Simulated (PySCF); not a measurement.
Ligands exchanged one at a time, Si OCH3-I. All species are isolated molecules in the gas phase. One relaxed conformer stands for each flexible species; it need not be the lowest. Strings in code marks are SMILES.

Method: M06-2X/def2-TZVP // PBE0-D3(BJ)/def2-SVP in PySCF. All candidates: neutral, multiplicity 1. Excitations are Tamm–Dancoff values on a coarser integration grid. The basis has no diffuse functions, so Rydberg states are missing or too high.

- S1 excitation (TDA): 4.17 eV
- LUMO: -2.09 eV
- HOMO–LUMO gap: 6.78 eV

**Question.** Name which member has these values.
A. `I[Si](I)(I)I`
B. `CO[Si](I)(I)OC` (C–O–Si–I torsion 180°, I–Si–O–C torsion -62°)
C. `CO[Si](I)(I)I` (C–O–Si–I torsion 60°)

**Answer.** A, `I[Si](I)(I)I`. The others give `CO[Si](I)(I)OC` (C–O–Si–I torsion 180°, I–Si–O–C torsion -62°): 5.41 eV, -0.37 eV, 8.31 eV; `CO[Si](I)(I)I` (C–O–Si–I torsion 60°): 4.60 eV, -1.38 eV, 7.34 eV
